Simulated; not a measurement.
Reactions of `C[CH]([SiH3])[GeH3]`.

Program: an electronic-structure code. Geometries: PBE0-D4/def2-TZVP. ΔE: electronic, gas phase. CCSD(T)/CBS is the MP2 limit (def2-TZVPP, def2-QZVPP) plus CCSD(T) − MP2 in def2-TZVPP, frozen cores. This one scheme is used for every species. Functionals use def2-TZVPP. B3LYP here is the variant with VWN-RPA as its local correlation; programs differ in this. Elements past krypton have def2 core potentials. For Ge, Te, Y outer-core shells are correlated without core-valence functions, which leaves a few kJ/mol of doubt a bond. Scalar relativity is left out up to krypton. One conformer a species, not always the lowest.

```csv
reaction,B3LYP-D4 (kJ/mol),B2PLYP (kJ/mol),MP2/CBS(def2) (kJ/mol),r2SCAN-D4 (kJ/mol),CCSD(T)/CBS(def2) (kJ/mol)
`C[CH]([SiH3])[GeH3]` + `C=C(N)OC` → `C=C(N)[O][GeH3]` + `CC(C)[SiH3]`,-73,-75,-71,-71,-70
`C[CH]([SiH3])[GeH3]` + `C=N` → `C=[N][GeH3]` + `CC[SiH3]`,-14,-17,-5,-13,-5
`C[CH]([SiH3])[GeH3]` + `CC1CC1=N` → `N=C1C[CH]1[GeH3]` + `CC(C)[SiH3]`,3,3,4,3,5
`C[CH]([SiH3])[GeH3]` + `[AlH3]` → `C[CH]([AlH2])[GeH3]` + SiH₄,-4,-6,-2,-6,-3
`C[CH]([SiH3])[GeH3]` + `C[SiH2]N` → `C[SiH2][NH][GeH3]` + `CC[SiH3]`,-25,-27,-17,-22,-19
`C[CH]([SiH3])[GeH3]` + `C=C(C)[TeH]` → `C=[C]([GeH3])[TeH]` + `CC(C)[SiH3]`,10,10,12,12,11
`C[CH]([SiH3])[GeH3]` + `CSS` → `CS[S][GeH3]` + `CC[SiH3]`,-65,-64,-57,-64,-56
`C[CH]([SiH3])[GeH3]` + `C[N](C)[Y]([OH])[OH]` → `C[N](C)[Y]([OH])[O][SiH3]` + `C[CH2][GeH3]`,-118,-124,-113,-116,-115
`C[CH]([SiH3])[GeH3]` + `BOCF` → `FCO[SiH3]` + `B[CH](C)[GeH3]`,32,30,29,27,31
`C[CH]([SiH3])[GeH3]` + `CN1BC1` → `[SiH3]N1BC1` + `C[CH](C)[GeH3]`,-82,-86,-88,-82,-85
```

Largest T1 diagnostic: 0.014, for `C[N](C)[Y]([OH])[OH]`.

Wall-clock times of runs on species here (4 to 17 atoms): PBE0-D4/def2-TZVPP single point (27 runs), 0.35 to 10 s each on 2 to 4 threads, plus one NVIDIA H100 GPU for 3 of the runs; PBE0-D4/def2-TZVP vibrational analysis (18 runs), 6 s to 12 min each on 2 to 4 threads, plus one NVIDIA H100 GPU for one of the runs. They ran on various AMD EPYC, Arm Neoverse and Intel Xeon processors (where recorded). Some hosts and some GPUs were shared, and the program was a development build.
